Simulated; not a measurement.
Rf4+, 100 electrons, occupied as [Rn] 5f14 (the NIST ground configuration). Method: non-relativistic Kohn-Sham, exchange-only LDA, spin-polarised, spherical densities, point nucleus; relativity is left out, which matters for an element this heavy; computed with a radial shooting solver on a logarithmic mesh with Libxc functionals.

Normalised radial functions P(r) = r R(r), r in bohr:

r,5d,6p
0.002409,0.0003,0.0060
0.002782,0.0004,0.0079
0.003239,0.0006,0.0105
0.00374,0.0009,0.0136
0.004319,0.0014,0.0176
0.004988,0.0021,0.0226
0.005807,0.0032,0.0293
0.006707,0.0048,0.0372
0.007746,0.0072,0.0470
0.008945,0.0106,0.0587
0.01041,0.0159,0.0733
0.01203,0.0232,0.0894
0.01389,0.0336,0.1073
0.01604,0.0480,0.1264
0.01867,0.0692,0.1467
0.02157,0.0965,0.1641
0.02491,0.1325,0.1772
0.029,0.1815,0.1828
0.03349,0.2393,0.1763
0.03867,0.3077,0.1544
0.04466,0.3839,0.1142
0.05199,0.4662,0.0511
0.06005,0.5354,-0.0251
0.06935,0.5810,-0.1090
0.08009,0.5848,-0.1867
0.09324,0.5223,-0.2420
0.1077,0.3852,-0.2487
0.1244,0.1697,-0.1971
0.1448,-0.1239,-0.0787
0.1672,-0.4218,0.0746
0.1931,-0.6756,0.2283
0.223,-0.8139,0.3319
0.2596,-0.7690,0.3362
0.2998,-0.5207,0.2192
0.3462,-0.1006,0.0051
0.3999,0.4106,-0.2438
0.4655,0.9241,-0.4489
0.5376,1.2718,-0.5068
0.6209,1.4169,-0.3940
0.717,1.3567,-0.1310
0.8347,1.1298,0.2347
0.964,0.8436,0.5736
1.113,0.5629,0.8284
1.296,0.3244,0.9585
1.497,0.1699,0.9449
1.729,0.0781,0.8251
1.996,0.0310,0.6436
2.324,0.0097,0.4375
2.684,0.0027,0.2678
3.1,0.0006,0.1433
3.58,0.0001,0.0660
4.168,0.0000,0.0242
4.813,0.0000,0.0077

5d: eigenvalue -210.03 eV, 2 radial nodes at r = 0.136, 0.357 bohr, <r> = 0.693 bohr, 90 % of the charge inside 1.00 bohr. 6p: eigenvalue -65.018 eV, 4 radial nodes at r = 0.0574, 0.156, 0.347, 0.759 bohr, <r> = 1.53 bohr, 90 % of the charge inside 2.18 bohr.

Timing: the run behind this took 0.31 s of wall time on one thread (processor not recorded).
